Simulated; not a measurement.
Reaction (homolysis of the B–O bond): `OBOCF` → `[BH]O`• + `[O]CF`•

Isolated molecules relaxed with PBE0-D4/def2-TZVP; ΔE leaves out vibrations. CCSD(T)/CBS adds triple-zeta CCSD(T) − MP2 to the extrapolated MP2 energy (def2 sets, frozen cores). This one scheme is used for every species. DFT in def2-TZVPP. Open shells (•) are unrestricted, without spin–orbit coupling. One conformer a species, not always the lowest.

`OBOCF`:

Cartesian coordinates in Å:
```
O -2.015 -0.243 -1.059
B -0.739 0.090 -0.779
O -0.250 -0.131 0.482
C 1.077 0.111 0.772
F 1.801 -1.036 0.584
H -2.467 -0.650 -0.313
H -0.063 0.591 -1.628
H 1.157 0.387 1.825
H 1.499 0.880 0.117
```

`[BH]O`•:

Z-matrix (Å, degrees):
```
B
O 1 1.333
H 1 1.201 2 121.0
H 2 0.961 1 114.6 3 -180.0
```

`[O]CF`•:

Z-matrix (Å, degrees):
```
C
O 1 1.303
F 1 1.376 2 115.4
H 1 1.109 2 109.4 3 121.3
H 1 1.109 2 109.4 3 -121.3
```

| level | ΔE (kJ/mol) |
| --- | --- |
| PBE-QIDH | 579.0 |
| r2SCAN | 540.0 |

Question: What does CCSD(T)/CBS give? (Best estimate.)

Answer: the program gave: +589.9 kJ/mol. The listed levels differ from it by -10.9, -49.9 kJ/mol.

Question: What do rigid-rotor, harmonic-oscillator terms from PBE0-D4/def2-TZVP frequencies (298.15 K, 1 bar) make of the CCSD(T)/CBS value? (Estimate.)

Answer: the program gave: ΔZPE = -26.8 kJ/mol, ΔH = +567.5 kJ/mol, ΔS = 175 J/(mol·K), ΔG = +515.3 kJ/mol. Open shells count their whole term as degenerate.

Largest T1 diagnostic among the species: 0.021.

The D4 term adds +8.4 kJ/mol with B3LYP and +4.5 kJ/mol with PBE0; it sums over pairs of atoms, weighted by their polarisabilities, and B3LYP, whose exchange is more repulsive, gets the larger term. In def2-TZVPP, CCSD(T) changes the Hartree–Fock value by +125.3 kJ/mol (the triples alone add +7.9 kJ/mol) and MP2 changes it by +161.3 kJ/mol; breaking electron pairs costs correlation energy, which Hartree–Fock lacks. From BLYP to BHLYP (50 % exact exchange), in def2-TZVPP and without D4, ΔE moves by +24.1 kJ/mol.

B3LYP here is the variant with VWN-RPA as its local correlation; programs differ in this.

CCSD(T)/CBS has its own doubt, a few kJ/mol and more with outer-core shells, so smaller differences from it don't rank the levels.

Wall times of runs on species here (4 to 9 atoms): PBE0-D4/def2-TZVPP single point (3 runs), 1.2 to 2.7 s each on 2 threads; CCSD(T)/def2-TZVPP single point (3 runs), 2.5 s to 1.9 min each on 2 threads, plus one NVIDIA H100 GPU for one of the runs; PBE0-D4/def2-TZVP relaxation (3 runs), 8 to 26 s each on 2 threads; PBE0-D4/def2-TZVP vibrational analysis (3 runs), 18 s to 1.8 min each on 2 threads. They ran on AMD EPYC 7R13 or Arm Neoverse V2 (where recorded). Some hosts and some GPUs were shared, and the program was a development build.
